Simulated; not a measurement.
Consider the substitution at a C–S bond: `CBSCF` + `NC[SiH3]` → `FCNC[SiH3]` + `CBS`.

Isolated molecules relaxed with PBE0-D4/def2-TZVP; ΔE leaves out vibrations. CBS: MP2 limit from def2 TZ/QZ plus the TZ coupled-cluster correction, frozen cores. DFT in def2-TZVPP. B3LYP here is the variant with VWN-RPA as its local correlation; programs differ in this. One conformer a species, not always the lowest.

```csv
level,ΔE (eV)
B3LYP-D4,-0.28
r2SCAN,-0.27
B3LYP,-0.28
CCSD/def2-TZVPP,-0.31
```

(1) What does CCSD(T)/CBS give? (Best estimate.)

Largest T1 diagnostic among the species: 0.013.

Answers

(1) Computed: -0.26 eV. The listed levels differ from it by -0.02, -0.01, -0.02, -0.05 eV.

In def2-TZVPP, CCSD(T) changes the Hartree–Fock value by +0.05 eV (the triples alone add +0.01 eV) and MP2 changes it by +0.06 eV.

CCSD(T)/CBS has its own doubt, a few kJ/mol and more with outer-core shells, so smaller differences from it don't rank the levels.

Wall times of runs on species here: CCSD(T)/def2-TZVPP single point (4 runs), 24 s to 3.5 min each. They ran on 2 to 4 threads of Arm Neoverse V1 or Arm Neoverse V2 (where recorded). Some shared hosts; development build.
